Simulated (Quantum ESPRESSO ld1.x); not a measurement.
U17+, configuration [Xe] 4f14 5d7. All-electron calculation, scalar-relativistic Kohn-Sham, LDA (Slater exchange, Perdew-Zunger correlation), spin-polarised, spherical densities, point nucleus; open shells are filled with parallel spins first. Program: ld1.x of Quantum ESPRESSO 7.5.

Normalised radial functions P(r) = r R(r), r in bohr:

r,5s up
0.002092,0.2314
0.002396,0.2463
0.002724,0.2598
0.00312,0.2730
0.003575,0.2844
0.004096,0.2931
0.004655,0.2980
0.005333,0.2986
0.00611,0.2933
0.007,0.2805
0.00802,0.2590
0.009115,0.2295
0.01044,0.1870
0.01196,0.1325
0.01371,0.0657
0.01558,-0.0076
0.01785,-0.0942
0.02045,-0.1860
0.02343,-0.2767
0.02684,-0.3578
0.03051,-0.4161
0.03495,-0.4474
0.04004,-0.4357
0.04588,-0.3714
0.05214,-0.2590
0.05974,-0.0884
0.06844,0.1193
0.07841,0.3353
0.08983,0.5192
0.1021,0.6212
0.117,0.6140
0.134,0.4638
0.1535,0.1784
0.1745,-0.1708
0.1999,-0.5458
0.2291,-0.8205
0.2624,-0.8972
0.3007,-0.7224
0.3417,-0.3408
0.3915,0.2142
0.4485,0.7925
0.5139,1.2534
0.584,1.4882
0.6691,1.4950
0.7666,1.2920
0.8783,0.9713
1.006,0.6349
1.144,0.3721
1.31,0.1807
1.501,0.0735
1.72,0.0245
1.955,0.0071
2.239,0.0015
2.566,0.0002

5s up: eigenvalue -620.41 eV, 4 radial nodes at r = 0.0154, 0.0634, 0.164, 0.372 bohr, <r> = 0.653 bohr, 90 % of the charge inside 0.917 bohr.

Cost: the run behind this took 0.9 s of wall time on one thread (processor not recorded).
